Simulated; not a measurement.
Species: the technetium ion Tc4+. Configuration: [Kr] 4d3 (the NIST ground configuration). Method: Dirac Kohn-Sham, PBEsol, spin-unpolarised, spherical densities, finite nucleus; open shells fill j = l - 1/2 first; Fermi nuclear charge, rms radius 4.4112 fm; computed with a radial shooting solver on a logarithmic mesh with Libxc functionals.

X-ray form factor f0, the Fourier transform of the density (f0(0) = 39):

sin(theta)/lambda (1/angstrom)  f0 (electrons)
0.05                                    38.596
0.1                                     37.447
0.15                                    35.720
0.2                                     33.637
0.25                                    31.414
0.3                                     29.226
0.4                                     25.355
0.5                                     22.337
0.6                                     20.013
0.8                                     16.445
1                                       13.449
1.25                                    10.356
1.5                                      8.174
2                                        5.960

Cost: the run behind this took 0.15 s of wall time on one thread (processor not recorded).
